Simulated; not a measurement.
Geometry optimisation of the cluster B₇C₂⁻.

```yaml
crystal:
  periodic: [false, false, false]
  atoms:
    - {symbol: B, position_ang: [0.656010, 1.805190, -0.058350]}
    - {symbol: B, position_ang: [-1.001410, -1.790390, 0.067610]}
    - {symbol: B, position_ang: [-1.466440, 1.239630, 0.009260]}
    - {symbol: B, position_ang: [1.758780, -1.056030, -0.027810]}
    - {symbol: B, position_ang: [1.437120, 0.442420, -0.047160]}
    - {symbol: B, position_ang: [0.565860, -2.124540, 0.030230]}
    - {symbol: B, position_ang: [-1.465800, -0.329570, 0.054540]}
    - {symbol: C, position_ang: [-0.631880, 2.369940, -0.040820]}
    - {symbol: C, position_ang: [0.147750, -0.556650, 0.012510]}
basis:
  gaussian: {orbitals: def2-SVPD}
total_charge: -1
hamiltonian: {xc: {name: B3LYP}, dispersion: d4}
scf: {lower_state_search: "off"}
output: {orbitals: {seedname: orbitals}}
relax: {f_tol: 0.02, max_steps: 100}
```

```sh
$ dft run in.yaml --threads 4 --pin off --events-out ev --progress --plain --max-ram 4787MiB
```

Output, abridged:

```
Functional definition: B3LYP
mean field -6797.45588022 eV, -249.8018961170 hartree, gradient 6.9e-6 eV, S^2 0.000000; 0 other end points of the search recorded, 0 dependent functions left out
relax step   1: F+E_penalty+E_count = -6798.12600453 eV  Δ(F+E_penalty+E_count) = +0.000e0 eV  max|allowed force component| = 2.979e0 eV/Å  Δτ_max = 0.0000 Å  (20 SCF iters, accepted)
mean field -6797.76606713 eV, -249.8132952756 hartree, gradient 5.4e-6 eV, S^2 0.000000; 0 other end points of the search recorded, 0 dependent functions left out
relax step   2: F+E_penalty+E_count = -6798.41967510 eV  Δ(F+E_penalty+E_count) = -2.937e-1 eV  max|allowed force component| = 1.968e0 eV/Å  Δτ_max = 0.0746 Å  (22 SCF iters, accepted)
mean field -6797.93712343 eV, -249.8195814787 hartree, gradient 1.5e-6 eV, S^2 0.000000; 0 other end points of the search recorded, 0 dependent functions left out
relax step   3: F+E_penalty+E_count = -6798.55930788 eV  Δ(F+E_penalty+E_count) = -1.396e-1 eV  max|allowed force component| = 4.750e-1 eV/Å  Δτ_max = 0.0865 Å  (24 SCF iters, accepted)
mean field -6797.95679467 eV, -249.8203043836 hartree, gradient 7.7e-6 eV, S^2 0.000000; 0 other end points of the search recorded, 0 dependent functions left out
relax step   4: F+E_penalty+E_count = -6798.56677246 eV  Δ(F+E_penalty+E_count) = -7.465e-3 eV  max|allowed force component| = 3.082e-1 eV/Å  Δτ_max = 0.0562 Å  (21 SCF iters, accepted)
mean field -6797.96332343 eV, -249.8205443111 hartree, gradient 2.9e-6 eV, S^2 0.000000; 0 other end points of the search recorded, 0 dependent functions left out
relax step   5: F+E_penalty+E_count = -6798.57562556 eV  Δ(F+E_penalty+E_count) = -8.853e-3 eV  max|allowed force component| = 7.572e-2 eV/Å  Δτ_max = 0.0229 Å  (22 SCF iters, accepted)
mean field -6797.96369153 eV, -249.8205578385 hartree, gradient 3.3e-6 eV, S^2 0.000000; 0 other end points of the search recorded, 0 dependent functions left out
relax step   6: F+E_penalty+E_count = -6798.57568146 eV  Δ(F+E_penalty+E_count) = -5.589e-5 eV  max|allowed force component| = 5.921e-2 eV/Å  Δτ_max = 0.0037 Å  (25 SCF iters, accepted)
mean field -6797.96373884 eV, -249.8205595772 hartree, gradient 1.9e-6 eV, S^2 0.000000; 0 other end points of the search recorded, 0 dependent functions left out
relax step   7: F+E_penalty+E_count = -6798.57573672 eV  Δ(F+E_penalty+E_count) = -5.527e-5 eV  max|allowed force component| = 4.338e-3 eV/Å  Δτ_max = 0.0012 Å  (16 SCF iters, accepted)
Total energy: -6798.57599654 eV, -249.8430596326 hartree
Atom 0 at     0.531538     1.803051    -0.056682 Å, force     0.001279     0.001828     0.000238 eV/Å
Atom 1 at    -0.967176    -1.785048     0.068430 Å, force    -0.001145     0.001628    -0.000001 eV/Å
Atom 2 at    -1.358435     1.300588     0.007906 Å, force    -0.000639     0.001824     0.000284 eV/Å
Atom 3 at     1.727426    -1.068581    -0.023648 Å, force    -0.000017     0.001386    -0.000039 eV/Å
Atom 4 at     1.388345     0.430094    -0.048874 Å, force     0.000934    -0.003813     0.000209 eV/Å
Atom 5 at     0.583388    -2.189784     0.034322 Å, force     0.000811    -0.001787     0.000187 eV/Å
Atom 6 at    -1.418674    -0.316247     0.047051 Å, force     0.000949    -0.003258     0.000190 eV/Å
Atom 7 at    -0.672810     2.525569    -0.039554 Å, force    -0.002822     0.004338    -0.000448 eV/Å
Atom 8 at     0.186389    -0.699641     0.011060 Å, force     0.000651    -0.002147    -0.000621 eV/Å
Dipole moment:     0.046445    -0.174435     0.002708 e Å
Checks for a lower state left out: stability, starts, cluster_reference, orbital_swaps, neighbouring_geometries, increment
```

Run time 18 s (4 threads of Arm Neoverse V2 on a shared host).

The restricted singlet is unstable towards broken spin symmetry in Hartree–Fock (as tested in another run); at B3LYP-D4/def2-SVPD this wasn't settled. Another isomer (singlet) lies 1.31 eV lower at PBE0-D4/def2-TZVPD; other spin states weren't run for this one.
